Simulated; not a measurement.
`CCB(Cl)Cl` + `CBN` → `CB(C)N` + `CB(Cl)Cl` at 500 K and 1 bar (formal exchange of groups at a C–C bond).

Program: an electronic-structure code. Geometries: PBE0-D4/def2-TZVP. ΔE: electronic, gas phase. CBS: MP2 limit from def2 TZ/QZ plus the TZ coupled-cluster correction, frozen cores. This one scheme is used for every species. One conformer a species, not always the lowest.

```tsv
species	CCSD(T)/CBS energy (Eh)	H − E (kJ/mol)	S (J/(mol·K))
`CCB(Cl)Cl`	-1023.56139	231.3	403.6
`CBN`	-121.21267	233.6	318.2
`CB(C)N`	-160.48988	318.4	371.9
`CB(Cl)Cl`	-984.30310	146.9	364.5
```

H − E and S are ideal-gas, rigid-rotor, harmonic terms from PBE0-D4/def2-TZVP, for one conformer and one mirror image of each species. 1 Eh = 2625.50 kJ/mol, R = 8.31446 J/(mol·K).

Task: By hand: ΔE, ΔH, ΔS and ΔG.

Result: ΔE = (-160.48988) + (-984.30310) − (-1023.56139) − (-121.21267) = -0.01892 Eh = -49.7 kJ/mol. Δ(H − E) = 318.4 + 146.9 − 231.3 − 233.6 = 0.4, so ΔH = -49.3 kJ/mol. ΔS = 371.9 + 364.5 − 403.6 − 318.2 = 14.6 J/(mol·K). ΔG = -49.3 − 500 × (14.6)/1000 = -56.6 kJ/mol.

Task: By hand: the equilibrium constant, and the temperature at which ΔG would vanish if ΔH and ΔS stayed fixed.

Result: log₁₀ K = −ΔG/(RT ln 10) = 5.9. ΔH and −TΔS have one sign here, so there is no such temperature.

The number of gas molecules stays the same, so ΔS is small and ΔH decides. A doubt of 5 kJ/mol in ΔE shifts log₁₀ K by 0.5 here. Other conformers and mirror images would add mixing entropy, several J/(mol·K) or more a flexible species. Modes under 60 cm⁻¹, often nearly free rotors, make the harmonic entropy too high. These are equilibria of isolated gas molecules and say nothing of rates. Largest T1 diagnostic: 0.011 (customary marks: 0.02 for closed shells, 0.045 for open ones).

Wall times of runs on species here (7 to 12 atoms): PBE0-D4/def2-TZVP relaxation (4 runs), 11 to 51 s each; PBE0-D4/def2-TZVP vibrational analysis (4 runs), 52 s to 3.2 min each. They ran on 2 to 4 threads of Arm Neoverse V1 (where recorded). Some hosts were shared, so the times are rough. The program was a development build.
